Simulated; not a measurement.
A nucleus of charge 109.4 with 109 electrons, configuration [Rn] 5f14 6d7 7s2. All-electron calculation, scalar-relativistic Kohn-Sham, PBE, spin-polarised, spherical densities, point nucleus; open shells are filled with parallel spins first (spin-orbit coupling, left out, can overturn this in heavy ions). Program: a radial shooting solver on a logarithmic mesh with Libxc functionals.

Unscreened Slater integrals over Kohn-Sham orbitals (cm^-1). They are taken over the spin-up orbitals.

\begin{tabular}{lr}
integral & value \\ \hline
F0(6d,6d) & 105330 \\
F2(6d,6d) & 55226 \\
F4(6d,6d) & 36641 \\
F0(6d,7s) & 87208 \\
G2(6d,7s) & 32089 \\
F0(6d,6p) & 123360 \\
F2(6d,6p) & 58811 \\
G1(6d,6p) & 64798 \\
G3(6d,6p) & 40670 \\
F0(7s,7s) & 77866 \\
F0(7s,6p) & 95046 \\
G1(7s,6p) & 10877 \\
F0(6p,6p) & 158260 \\
F2(6p,6p) & 86715 \\
\end{tabular}

Derived for the open shells (J is the average intra-shell exchange parameter used in DFT+U). 6d: Racah B = F2/49 - 5 F4/441 = 711.6 cm^-1, C = 35 F4/441 = 2908 cm^-1, C/B = 4.09, F4/F2 = 0.663, J = (F2 + F4)/14 = 6562 cm^-1.

The run behind this took 0.81 s of wall time on one thread (processor not recorded).
